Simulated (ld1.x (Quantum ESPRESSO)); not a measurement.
**Configuration tests for At (PAW)**

ld1.x (Quantum ESPRESSO) 7.5 input, shortened:

```
&input
   title='At', zed=85., rel=1, dft='PBESOL', iswitch=3,
   config='[Xe] 4f14 5d10 6s2 6p4.5'
 /
 &inputp
   pseudotype=3, lpaw=.true., tm=.true., lloc=-1, rcloc=2.52,
   nlcc=.false.,
   which_augfun='BG', rmatch_augfun=1.54
 /
6
6S  1  0   2.00   0.00  1.88  2.58  0.0
6S  1  0   0.00  -0.80  1.88  2.58  0.0
6P  2  1   4.50   0.00  2.46  3.04  0.0
6P  2  1   0.00  -0.05  2.46  3.04  0.0
5D  3  2  10.00   0.00  1.48  2.00  0.0
5D  3  2   0.00  -2.35  1.48  2.00  0.0
 &test
   configts(1)='5d10 6s2 6p4.5'
 /
```

Energies are relative to the spin-unpolarised reference configuration 5d10 6s2 6p4.5; without spin polarisation the order of configurations can differ from experiment. Not all tests gave a result: test run stopped at test 4 of 7 (negative rho).

```
valence configuration  charge  ΔE all-electron (eV)  error AE − PS (meV)
         5d10 6s2 6p5       0                -4.282                 +2.1
         5d10 6s2 6p4      +1                 6.237                 -3.5
         5d10 6s2 6p3      +2                24.994                  -23
```

Levels in the configuration 5d10 6s2 6p5:

| level | all-electron (eV) | pseudo (eV) |
| --- | --- | --- |
| 5d | -39.598 | -39.628 |
| 6s | -19.435 | -19.427 |
| 6p | -6.693 | -6.693 |

The run behind this took 2.1 s on one thread (processor not recorded).
